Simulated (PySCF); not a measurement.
# From orbital energies to the Hartree-Fock energy

System: BeF$_{2}$ (SMILES [F][Be][F]), singlet, at a GFN2-xTB geometry (such geometries of metal compounds can be far from the true shape). Level: HF/def2-TZVP run with PySCF. Sums are taken with unrounded values, so a last digit can differ.

Occupied orbital energies (Eh, each doubly occupied): -26.27547, -26.27547, -4.72761, -1.56946, -1.56088, -0.70696, -0.69264, -0.65560, -0.65560, -0.63153, -0.63153. One-electron energy -385.70936 Eh, nuclear repulsion 43.46896 Eh.

**Question.** Work out the total energy, and say why twice the sum of orbital energies isn't the electronic energy.

**Answer.** Twice the sum of the occupied levels is -128.76548 Eh. It holds the one-electron energy once and the electron-electron energy twice, since each pair is counted from both sides: 2Σε = E1 + 2 E2. So E2 = (-128.76548 - (-385.70936))/2 = 128.47194 Eh, and E = E1 + E2 + E_nuc = -213.76846 Eh. PySCF's converged energy is -213.76846 Eh.
